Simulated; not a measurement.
Reactions of C3H5NS, SMILES `C=C=NCS`.

Program: an electronic-structure code. Geometries: PBE0-D4/def2-TZVP. ΔE: electronic, gas phase. CCSD(T)/CBS is the MP2 limit (def2-TZVPP, def2-QZVPP) plus CCSD(T) − MP2 in def2-TZVPP, frozen cores. This one scheme is used for every species, atoms too. DFT in def2-TZVPP. No spin–orbit coupling; open shells (•) take unrestricted orbitals. Spin–orbit coupling would lower the free atoms: a little for C, S. Each species was taken in one conformer, which may not be the lowest.

```tsv
reaction	PBE0-D4 (kcal/mol)	CCSD(T)/CBS(def2) (kcal/mol)
`C=C=NCS` → `C=NC(C)=S`	-13.9	-15.8
`C=C=NCS` → `CC1=NCS1`	-18.6	-18.5
`C=C=NCS` + `BN` → `BNCS` + `C=C=N`	1.0	1.2
`C=C=NCS` → `C1=NCCS1`	-31.8	-31.8
`C=C=NCS` → `CC1=C(N)S1`	9.7	11.3
`C=C=NCS` → 3 C• + 5 H• + N• + S•	947.6	932.3
`C=C=NCS` → `NC1=CSC1`	-12.7	-11.6
`C=C=NCS` → `CC1(S)C=N1`	10.3	8.7
`C=C=NCS` + BH₃ → `BCN=C=C` + H₂S	-15.0	-14.0
`C=C=NCS` → `C#CSCN`	9.5	5.6
```

Largest T1 diagnostic: 0.017, for `C=NC(C)=S`.

Wall times of runs on species here: PBE0-D4/def2-TZVP vibrational analysis (9 runs), 2.9 s to 3.2 min each. They ran on 2 to 4 threads of various AMD EPYC, Arm Neoverse and Intel Xeon processors (where recorded). Some shared hosts; development build.
